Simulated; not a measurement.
Values are calculated unless marked as measured or tabulated.
All-electron atom: Os+ in [Xe] 4f14 5d6 6s1. Code: a radial shooting solver on a logarithmic mesh with Libxc functionals. Model: scalar-relativistic Kohn-Sham, LDA (Slater exchange, Perdew-Wang correlation), spin-unpolarised, spherical densities, point nucleus.

Radial electron density D(r) = 4 pi r^2 rho(r):

r (bohr)  D(r) (e/bohr)
0.002206          26.95
0.00299           39.61
0.00402           55.34
0.005448          73.77
0.007383          91.26
0.01001           102.6
0.01345           103.7
0.01823           96.41
0.02471           93.15
0.03349           108.2
0.04502           133.6
0.06102           138.5
0.0827            115.6
0.1121            112.8
0.1507            129.7
0.2042            101.5
0.2768            68.37
0.3751            80.31
0.5043            66.89
0.6835            33.43
0.9263            19.65
1.255             12.66
1.688             6.224
2.287             2.597
3.1              0.9253
4.201            0.2037
5.649           0.02154
7.656         0.0007193

D(r) has 4 maxima, at r = 0.0119, 0.0546, 0.152, 0.400 bohr, and minima at 0.0230, 0.0986, 0.283 bohr, inside which lie 1.90, 11.08, 29.97 electrons.

Timing: the calculation behind this took 0.16 s on one thread (processor not recorded).
